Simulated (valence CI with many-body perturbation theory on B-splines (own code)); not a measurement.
Missing levels of Hs LXXVII

Level of theory: valence CI with perturbative core correlation (CI+MBPT): four valence electrons over a frozen Dirac-Fock core [Ar] 3d10, a basis of 11 s, 11 p, 9 d, 7 f, 5 g, 2 h, 1 i functions for each j, with the one-electron correlation potential Σ1 (screened to all orders), the two-electron term Σ2, the three-electron term Σ3, Breit, model QED; selected single and double excitations, second order for the rest (own B-spline code, finite nucleus).

No measured spectrum was set against this ion. As an estimate, large intervals hold to a few tenths of a per cent, small ones and those within an open d or f shell to about a per cent.

```
                 Level  E (Ry)
    (4s^2 4p1/2^2) J=0    0.00
(4s^2 4p1/2 4p3/2) J=1   56.01
(4s^2 4p1/2 4p3/2) J=2   56.51
(4s 4p1/2^2 4p3/2) J=2   70.62
(4s 4p1/2^2 4p3/2) J=1   72.34
(4s^2 4p1/2 4d3/2) J=2   76.51
(4s^2 4p1/2 4d3/2) J=1       ?
(4s^2 4p1/2 4d5/2) J=2   88.25
(4s^2 4p1/2 4d5/2) J=3   88.43
(4s 4p1/2^2 4d3/2) J=1       ?
(4s 4p1/2^2 4d3/2) J=2       ?
(4s 4p1/2^2 4d5/2) J=3  102.70
(4s 4p1/2^2 4d5/2) J=2  103.71
(4s^2 4p1/2 4f5/2) J=3       ?
(4s^2 4p1/2 4f5/2) J=2  110.64
    (4s^2 4p3/2^2) J=2       ?
(4s^2 4p1/2 4f7/2) J=3       ?
(4s^2 4p1/2 4f7/2) J=4  113.77
    (4s^2 4p3/2^2) J=0  114.09
(4s 4p1/2^2 4f5/2) J=2  124.64
```

Levels are named by their leading jj configuration (3d3/2^4 stands for four electrons in 3d with j = 3/2), which in mixed levels can hold well under half, so a name can repeat and another be missing.

Q: The levels stand in rising order. What does the calculation give for the missing energies?

A: (4s^2 4p1/2 4d3/2) J=1 78.99; (4s 4p1/2^2 4d3/2) J=1 91.28; (4s 4p1/2^2 4d3/2) J=2 91.81; (4s^2 4p1/2 4f5/2) J=3 109.85; (4s^2 4p3/2^2) J=2 113.03; (4s^2 4p1/2 4f7/2) J=3 113.72.

Cost: the calculation behind this needed 6.1 min of wall time on one thread of Arm Neoverse N1. The host was shared, so the time is rough.
